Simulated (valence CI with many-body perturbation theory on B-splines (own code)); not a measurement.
E1 transitions of Cm XC

Level of theory: valence CI with perturbative core correlation (CI+MBPT): five valence electrons over a frozen Dirac-Fock core [He], radial functions for each j: 9 s, 9 p, 8 d, 6 f, 3 g, 1 h, with the one-electron correlation potential Σ1 (screened to all orders), the two-electron term Σ2, the three-electron term Σ3, Breit, model QED; selected single and double excitations, second order for the rest (own B-spline code, finite nucleus).

No measured spectrum was set against this ion. As an estimate, large intervals hold to a few tenths of a per cent, small ones and those within an open d or f shell to about a per cent. Among the levels kept, up to 1400 cm⁻¹ of a level comes from second order outside the variational space, and about a tenth of that is noise between levels of different J, which matters for small intervals.

Lines 151 to 200 of 262 in falling wavelength, among levels below 22120 eV, chosen from the strongest by gf and those to the six lowest levels. Wavelengths and rates use the calculated energies. Electric multipoles are in the length gauge, E1 and E2 with the static RPA response of the core. Weak lines are less certain than strong ones. Lines between different terms over intervals too small for the method are left out, as are lines whose strength nearly cancels. The highest levels of a list are the least certain.

Levels are named by their leading jj configuration (3d3/2^4 stands for four electrons in 3d with j = 3/2), which in mixed levels can hold well under half, so a name can repeat and another be missing. Letters in brackets count levels of one name in rising energy.

```
λ vac (nm)                               Upper                       Lower   A (s⁻¹)  log gf  Branch %
   0.08161  (2s 2p1/2^2 2p3/2 3p1/2) J=3/2 [a]  (2s^2 2p1/2 2p3/2^2) J=1/2  1.21e+11   -4.32       0.0
   0.08117      (2s 2p1/2^2 2p3/2 3p1/2) J=5/2  (2s^2 2p1/2 2p3/2^2) J=5/2  2.50e+11   -3.83       0.0
   0.08105  (2s 2p1/2^2 2p3/2 3p1/2) J=3/2 [a]  (2s^2 2p1/2 2p3/2^2) J=3/2  1.43e+12   -3.25       0.2
   0.08093  (2s 2p1/2^2 2p3/2 3p1/2) J=3/2 [b]  (2s^2 2p1/2 2p3/2^2) J=1/2  3.87e+11   -3.82       0.0
   0.08049  (2s 2p1/2^2 2p3/2 3p1/2) J=3/2 [b]  (2s^2 2p1/2 2p3/2^2) J=5/2  6.15e+11   -3.62       0.0
   0.08039      (2s 2p1/2^2 2p3/2 3p1/2) J=1/2  (2s^2 2p1/2 2p3/2^2) J=3/2  3.28e+11   -4.20       0.0
   0.08039  (2s 2p1/2^2 2p3/2 3p1/2) J=3/2 [b]  (2s^2 2p1/2 2p3/2^2) J=3/2  5.27e+11   -3.69       0.0
   0.07971  (2s^2 2p1/2 2p3/2 3p3/2) J=1/2 [a]  (2s 2p1/2^2 2p3/2^2) J=1/2  6.42e+11   -3.91       1.9
   0.07968  (2s^2 2p1/2 2p3/2 3p3/2) J=3/2 [a]  (2s 2p1/2^2 2p3/2^2) J=1/2  1.08e+11   -4.38       0.3
   0.07926  (2s^2 2p1/2 2p3/2 3p3/2) J=1/2 [b]  (2s 2p1/2^2 2p3/2^2) J=1/2  3.71e+11   -4.16       0.8
   0.07894  (2s^2 2p1/2 2p3/2 3p3/2) J=5/2 [a]  (2s 2p1/2^2 2p3/2^2) J=5/2  5.14e+11   -3.54       1.6
   0.07889  (2s^2 2p1/2 2p3/2 3p3/2) J=3/2 [a]  (2s 2p1/2^2 2p3/2^2) J=5/2  2.53e+11   -4.02       0.7
   0.07866  (2s^2 2p1/2 2p3/2 3p3/2) J=5/2 [b]  (2s 2p1/2^2 2p3/2^2) J=5/2  1.68e+11   -4.03       0.5
   0.07661  (2s 2p1/2^2 2p3/2 3d3/2) J=3/2 [a]  (2s 2p1/2^2 2p3/2^2) J=1/2  2.94e+14   -0.98      28.2
   0.07657  (2s 2p1/2^2 2p3/2 3d3/2) J=1/2 [a]  (2s 2p1/2^2 2p3/2^2) J=1/2  1.73e+14   -1.52      34.4
   0.07623             (2s^2 2p1/2^2 4s) J=1/2  (2s^2 2p1/2 2p3/2^2) J=1/2  3.28e+11   -4.24       0.0
   0.07614  (2s^2 2p1/2 2p3/2 3d3/2) J=3/2 [a]  (2s^2 2p1/2 2p3/2^2) J=1/2  1.69e+14   -1.23       9.9
   0.07609  (2s^2 2p1/2 2p3/2 3d3/2) J=1/2 [a]  (2s^2 2p1/2 2p3/2^2) J=1/2  2.65e+14   -1.34      26.0
   0.07605  (2s 2p1/2^2 2p3/2 3d3/2) J=3/2 [b]  (2s 2p1/2^2 2p3/2^2) J=3/2  4.17e+14   -0.84      46.9
   0.07604  (2s 2p1/2^2 2p3/2 3d3/2) J=3/2 [b]  (2s 2p1/2^2 2p3/2^2) J=1/2  1.09e+14   -1.42      12.3
   0.07596  (2s 2p1/2^2 2p3/2 3d3/2) J=1/2 [b]  (2s 2p1/2^2 2p3/2^2) J=3/2  4.33e+14   -1.13      41.7
   0.07596  (2s^2 2p1/2 2p3/2 3d3/2) J=3/2 [b]  (2s^2 2p1/2 2p3/2^2) J=1/2  2.88e+14   -1.00       4.7
   0.07595  (2s 2p1/2^2 2p3/2 3d3/2) J=1/2 [b]  (2s 2p1/2^2 2p3/2^2) J=1/2  3.54e+14   -1.21      34.2
   0.07592  (2s 2p1/2^2 2p3/2 3d3/2) J=5/2 [a]  (2s 2p1/2^2 2p3/2^2) J=5/2  4.04e+14   -0.68      76.6
   0.07589  (2s^2 2p1/2 2p3/2 3d3/2) J=1/2 [b]  (2s^2 2p1/2 2p3/2^2) J=1/2  1.85e+14   -1.50       3.0
   0.07588  (2s 2p1/2^2 2p3/2 3d3/2) J=3/2 [a]  (2s 2p1/2^2 2p3/2^2) J=5/2  6.98e+14   -0.62      66.9
   0.07587      (2s 2p1/2^2 2p3/2 3d3/2) J=7/2  (2s 2p1/2^2 2p3/2^2) J=5/2  1.69e+14   -0.93      74.6
   0.07586          (2s^2 2p1/2^2 4p3/2) J=3/2  (2s 2p1/2^2 2p3/2^2) J=1/2  5.31e+12   -2.74       3.4
   0.07585          (2s^2 2p1/2^2 3d3/2) J=3/2  (2s^2 2p1/2^2 2p3/2) J=3/2  7.52e+14   -0.59      98.0
   0.07576  (2s^2 2p1/2 2p3/2 3d3/2) J=5/2 [a]  (2s^2 2p1/2 2p3/2^2) J=5/2  4.38e+14   -0.65      78.6
   0.07575  (2s^2 2p1/2 2p3/2 3d3/2) J=3/2 [a]  (2s^2 2p1/2 2p3/2^2) J=5/2  1.17e+14   -1.40       6.8
   0.07574             (2s^2 2p1/2^2 4s) J=1/2  (2s^2 2p1/2 2p3/2^2) J=3/2  1.74e+12   -3.52       0.2
   0.07568      (2s^2 2p1/2 2p3/2 3d3/2) J=7/2  (2s^2 2p1/2 2p3/2^2) J=5/2  1.89e+14   -0.89      92.4
   0.07567  (2s^2 2p1/2 2p3/2 3d3/2) J=5/2 [a]  (2s^2 2p1/2 2p3/2^2) J=3/2  1.38e+12   -3.15       0.2
   0.07566  (2s^2 2p1/2 2p3/2 3d3/2) J=3/2 [a]  (2s^2 2p1/2 2p3/2^2) J=3/2  5.06e+14   -0.76      29.5
   0.07560  (2s^2 2p1/2 2p3/2 3d3/2) J=1/2 [a]  (2s^2 2p1/2 2p3/2^2) J=3/2  4.74e+14   -1.09      46.5
   0.07560  (2s^2 2p1/2 2p3/2 3d3/2) J=5/2 [b]  (2s^2 2p1/2 2p3/2^2) J=5/2  5.38e+13   -1.56       0.9
   0.07557  (2s^2 2p1/2 2p3/2 3d3/2) J=3/2 [b]  (2s^2 2p1/2 2p3/2^2) J=5/2  6.54e+14   -0.65      10.6
   0.07551  (2s^2 2p1/2 2p3/2 3d3/2) J=5/2 [b]  (2s^2 2p1/2 2p3/2^2) J=3/2  2.03e+14   -0.98       3.3
   0.07548  (2s^2 2p1/2 2p3/2 3d3/2) J=3/2 [b]  (2s^2 2p1/2 2p3/2^2) J=3/2  3.27e+13   -1.95       0.5
   0.07541  (2s^2 2p1/2 2p3/2 3d3/2) J=1/2 [b]  (2s^2 2p1/2 2p3/2^2) J=3/2  3.44e+14   -1.23       5.5
   0.07532  (2s 2p1/2^2 2p3/2 3d3/2) J=3/2 [b]  (2s 2p1/2^2 2p3/2^2) J=5/2  1.16e+14   -1.41      13.0
   0.07531  (2s 2p1/2^2 2p3/2 3d3/2) J=5/2 [b]  (2s 2p1/2^2 2p3/2^2) J=5/2  1.38e+14   -1.15      32.2
   0.07514          (2s^2 2p1/2^2 4p3/2) J=3/2  (2s 2p1/2^2 2p3/2^2) J=5/2  1.03e+12   -3.46       0.7
   0.07504      (2s 2p1/2^2 2p3/2 3d5/2) J=5/2  (2s 2p1/2^2 2p3/2^2) J=3/2  5.60e+14   -0.55      14.4
   0.07495      (2s 2p1/2^2 2p3/2 3d5/2) J=3/2  (2s 2p1/2^2 2p3/2^2) J=3/2  1.65e+15   -0.26      42.9
   0.07494      (2s 2p1/2^2 2p3/2 3d5/2) J=3/2  (2s 2p1/2^2 2p3/2^2) J=1/2  1.51e+15   -0.29      39.4
   0.07459  (2s^2 2p1/2 2p3/2 3d5/2) J=3/2 [a]  (2s^2 2p1/2 2p3/2^2) J=1/2  3.66e+13   -1.91       1.4
   0.07450  (2s 2p1/2^2 2p3/2 3p3/2) J=3/2 [a]  (2s^2 2p1/2 2p3/2^2) J=1/2  2.06e+14   -1.16      13.9
   0.07437  (2s^2 2p1/2 2p3/2 3d5/2) J=3/2 [b]  (2s^2 2p1/2 2p3/2^2) J=1/2  4.13e+15    0.14      88.8
```

Problem. How does gf follow from A for the line at 0.07548 nm?

Solution. gf = 1.4992 × (2J+1)_upper × A / σ², with σ = 132490781 cm⁻¹ and 2J+1 = 4: gf = 0.0112.

Timing: the calculation behind this needed 2.7 min of wall time on one thread of AMD EPYC 7R43 (Zen 3). The host was shared with other jobs, which can slow a run.
